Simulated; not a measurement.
Problem. All-electron atom: Cf XLVIII in [Kr] 4d10 4f5. All-electron calculation, scalar-relativistic Kohn-Sham, SCAN, spin-polarised, spherical densities, finite nucleus; open shells are filled with parallel spins first (spin-orbit coupling, left out, can overturn this in heavy ions); meta-GGA in the generalised Kohn-Sham scheme; Fermi nuclear charge, rms radius 5.84 fm (estimated from 0.836 A^(1/3) + 0.57 fm). Program: a radial shooting solver on a logarithmic mesh with Libxc functionals. Some entries of the table are withheld. Estimate them.

orbital,occ.,eigenvalue (eV),r(max) (bohr),<r^2> (bohr^2)
1s down,1,-137731.5,0.007209,0.0002179
1s up,1,-137731.4,0.007209,0.0002179
2s up,1,-28129.42,0.04366,0.003224
2s down,1,-28128.76,0.04366,0.003223
2p up,3,-23210.61,0.03805,0.002990
2p down,3,-23209.99,0.03805,0.002989
3s up,1,-8789.824,0.1239,0.02049
3s down,1,-8779.953,0.1238,0.02045
3p up,3,-7434.652,0.1281,0.02248
3p down,3,-7423.173,0.1280,0.02242
3d up,5,-6377.764,0.1052,0.01879
3d down,5,-6368.205,0.1051,0.01873
4s up,1,-3686.853,0.2696,0.08667
4s down,1,-3670.896,0.2697,0.08695
4p up,3,-3215.861,0.2881,(1)
4p down,3,-3201.348,0.2883,(2)
4d up,5,-2799.525,0.2863,0.1021
4d down,5,-2784.432,0.2866,0.1026
4f up,5,-2411.873,0.2376,0.08753

Solution. 
(1) 4p up <r^2> (bohr^2): 0.09942
(2) 4p down <r^2> (bohr^2): 0.09979

Timing: the run behind this needed 0.21 s of wall time on one thread (processor not recorded).
